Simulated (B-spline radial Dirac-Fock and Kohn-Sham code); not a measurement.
Neutral protactinium: differential elastic cross section for electrons at 118 eV

Method: relativistic (Dirac) partial waves in the static field of the Dirac-Fock atom with Furness-McCarthy exchange, without polarisation or absorption potentials. Computed with a radial finite-basis atomic code. Below a few hundred eV the neglected polarisation potential matters, most of all at small angles.

The run's input, task.json:

```json
{"items": [{
  "Z": 91,
  "q": 0,
  "cfg": [[1, 0, 2], [2, 0, 2], [2, 1, 6], [3, 0, 2], [3, 1, 6], [3, 2, 10], [4, 0, 2], [4, 1, 6], [4, 2, 10], [4, 3, 14], [5, 0, 2], [5, 1, 6], [5, 2, 10], [5, 3, 2], [6, 0, 2], [6, 1, 6], [6, 2, 1], [7, 0, 2]],
  "A": 231,
  "rrms": 5.6995,
  "do": "elastic",
  "energies": [[118.0, 0]],
  "theta": [0, 10, 20, 30, 40, 50, 60, 70, 80, 90, 100, 110, 120, 130, 140, 150, 160, 170, 180]
}]}
```

Launch: `python xray2_run.py task.json out`

```
θ (°)  dσ/dΩ (a₀²/sr)  Sherman function
    0             181             0.000
   10            59.7            -0.003
   20            4.87            -0.085
   30            3.24            -0.014
   40            3.23             0.125
   50            1.98             0.235
   60           0.789             0.213
   70           0.718            -0.254
   80            1.59            -0.216
   90            2.06            -0.137
  100            1.39            -0.075
  110           0.531             0.098
  120           0.501             0.228
  130           0.797             0.106
  140           0.506             0.018
  150           0.273            -0.214
  160            1.56            -0.053
  170            4.03            -0.014
  180            5.33             0.000
```

Question: What integrated cross sections go with this distribution?

Answer: The total elastic cross section is 32.9 a₀², the first transport cross section 14.2 a₀² and the second, weighted with (3/2) sin²θ, 16.5 a₀². The mean deflection is ⟨1 − cos θ⟩ = 0.432, and 19 % of the collisions scatter beyond 90°.

On this grid of angles the cross section has minima near 70°, 120°, 150°, from interference among the few low partial waves with large phase shifts.
